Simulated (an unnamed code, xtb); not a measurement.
One start, two levels: GaCl2 (intended: SMILES [Cl][Ga][Cl]), every atom displaced at random, sigma 0.30 A.

```xyz
3

Ga     0.4637     0.7060     0.0388
Cl    -1.2486    -0.3310    -1.8995
Cl     0.7849    -0.3750     1.8607
```
Charge 0, spin multiplicity 2.

With GFN2-xTB as run in xtb the first stationary point (minimum) lies 68.9 kJ/mol below the start; the intended bonds are there; point group C2v.

Q: What does PBE0/def2-TZVP, unrestricted in the unnamed code give from the same start?

A: The same connectivity: the first stationary point (minimum) lies 104.5 kJ/mol below the start; the intended bonds are there; point group C2v.
Bond lengths (Å): Ga1–Cl2 2.160, Ga1–Cl3 2.160; angles (°): Cl2–Ga1–Cl3 119.1. GFN2-xTB: This xTB method has no spin polarisation; the multiplicity only sets the occupations.
PBE0: <S²> = 0.75. Bonds are judged by distance (1.2 times the sum of covalent radii, 1.32 for bridging hydrogen, 1.5 where pieces are held stiffly; atoms across a flat four-ring of two O, N, S or halogen bridges, and doubly bridged s-block atoms, are not joined).
